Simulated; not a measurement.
Two isomers of C2H8O2Si: A = `C[SiH2]C(O)O`, B = `CC(O)O[SiH3]`.

Calculated with an electronic-structure code (gas phase, PBE0-D4/def2-TZVP geometries, no zero-point term in ΔE). CCSD(T)/CBS is the MP2 limit (def2-TZVPP, def2-QZVPP) plus CCSD(T) − MP2 in def2-TZVPP, frozen cores. DFT in def2-TZVPP. B3LYP here is the variant with VWN-RPA as its local correlation; programs differ in this. One conformer a species, not always the lowest.

(1) Which is lower in electronic energy at CCSD(T)/CBS, and by how much? (Estimate.)

(2) Give E(B) − E(A) in kcal/mol with HF/def2-TZVPP, B3LYP, PBE0-D4, CCSD(T)/def2-TZVPP, ωB97M-V, B2PLYP, B3LYP-D4. (Best estimate.)

Largest T1 diagnostic: 0.011.

## Answers

(1) The program gave: B, by 20.2 kcal/mol.

(2) The calculation gave: HF/def2-TZVPP -26.0, B3LYP -19.9, PBE0-D4 -17.8, CCSD(T)/def2-TZVPP -20.6, ωB97M-V -19.2, B2PLYP -20.7, B3LYP-D4 -19.9. None reverses the order clearly.

From PBE to PBE0 (25 % exact exchange), in def2-TZVPP and without D4, E(B) − E(A) moves by −1.9 kcal/mol. In def2-TZVPP, CCSD(T) changes the Hartree–Fock value by +5.4 kcal/mol (the triples alone add +0.7 kcal/mol) and MP2 changes it by +5.0 kcal/mol.

Wall-clock times of runs on species here (13 atoms): PBE0-D4/def2-TZVPP single point (2 runs), 2.5 to 3 s each; CCSD(T)/def2-TZVPP single point (2 runs), 2 to 3.7 min each. They ran on 4 threads of Arm Neoverse V2 or Intel Xeon Platinum 8488C. The hosts were shared, and the program was a development build.
